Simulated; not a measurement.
Gas-phase electronic energies from the program, PBE0-D4/def2-TZVP geometries. CBS: MP2 limit from def2 TZ/QZ plus the TZ coupled-cluster correction, frozen cores. Functionals use def2-TZVPP. def2 core potentials past Kr. For Br, Sb outer-core shells are correlated without core-valence functions, which leaves a few kJ/mol of doubt a bond. Scalar relativity is left out up to krypton. One conformer a species, not always the lowest.

Reaction (redistribution): `C=[N][SbH][OH]` + `B[SiH2]Br` → `[OH][SbH][Br]` + `B[SiH2]N=C`

```
         species  r2SCANh-D4 energy (Eh)
`C=[N][SbH][OH]`              -410.77344
     `B[SiH2]Br`             -2890.85551
 `[OH][SbH][Br]`             -2890.94707
    `B[SiH2]N=C`              -410.69468
```

Problem. Work out ΔE.

Solution. ΔE = (-2890.94707) + (-410.69468) − (-410.77344) − (-2890.85551) = -0.01280 Eh = -33.6 kJ/mol. CCSD(T)/CBS gives -29.1 kJ/mol.

Problem. What do rigid-rotor, harmonic-oscillator terms from PBE0-D4/def2-TZVP frequencies (298.15 K, 1 bar) make of the CCSD(T)/CBS value? (Estimate.)

Solution. The calculation gave: ΔZPE = +0.2 kJ/mol, ΔH = -28.6 kJ/mol, ΔS = 2 J/(mol·K), ΔG = -29.2 kJ/mol.

Largest T1 diagnostic among the species: 0.015.

In def2-TZVPP, CCSD(T) changes the Hartree–Fock value by +19.7 kJ/mol (the triples alone add +2.6 kJ/mol) and MP2 changes it by +21.2 kJ/mol. Leaving LDA and LC-ωPBE aside and taking each functional with its dispersion term where it has one, the values, not all of them listed here, spread over 10.4 kJ/mol, from BHLYP-D4 to PBE-QIDH.

Wall-clock times of runs on species here (5 to 10 atoms): LC-wPBE/def2-TZVPP single point (4 runs), 2.3 to 2.5 s each; BHLYP-D4/def2-TZVPP single point (4 runs), 2.7 to 3 s each; PBE0-D4/def2-TZVP relaxation (4 runs), 18 to 36 s each; PBE0-D4/def2-TZVP vibrational analysis (4 runs), 70 s to 1.9 min each. They ran on 2 threads of AMD EPYC 7B13 or Arm Neoverse V2. The hosts were shared with other jobs. The program was a development build.
